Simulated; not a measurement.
Results of a calculation; reference values are marked as such.
Polarisability of the chromium ion Cr5+, [Ar] 3d1, at imaginary frequency. Code: a radial shooting solver on a logarithmic mesh with Libxc functionals. Model: scalar-relativistic Kohn-Sham, exchange-only LDA, spin-polarised, spherical densities, finite nucleus; open shells are filled with parallel spins first; Fermi nuclear charge, rms radius 3.6452 fm. Response by self-consistent Sternheimer equations with the Hartree and adiabatic exchange-only LDA kernel, the relativistic mass of each level held fixed and spin-orbit coupling left out.

w (hartree)  alpha1(iw) (bohr^3)
0.00266                    1.013
0.0143                     1.013
0.0360                     1.013
0.0697                     1.012
0.118                      1.010
0.186                      1.006
0.280                     0.9968
0.413                     0.9786
0.605                     0.9427
0.892                     0.8741
1.35                      0.7508
2.12                      0.5574
3.59                      0.3233
6.94                      0.1311
17.5                     0.03140

Static values: alpha1 = 1.013 bohr^3 (0.1501 angstrom^3; uncoupled 1.518). C6 = 1.854, triple-dipole C9 = 1.362 atomic units. One-pole (London) frequency 4 C6 / (3 alpha1^2) = 2.409 hartree, against 2.876 for minus the highest occupied eigenvalue.

Timing: the calculation behind this took 1.1 s of wall time on one thread (processor not recorded).
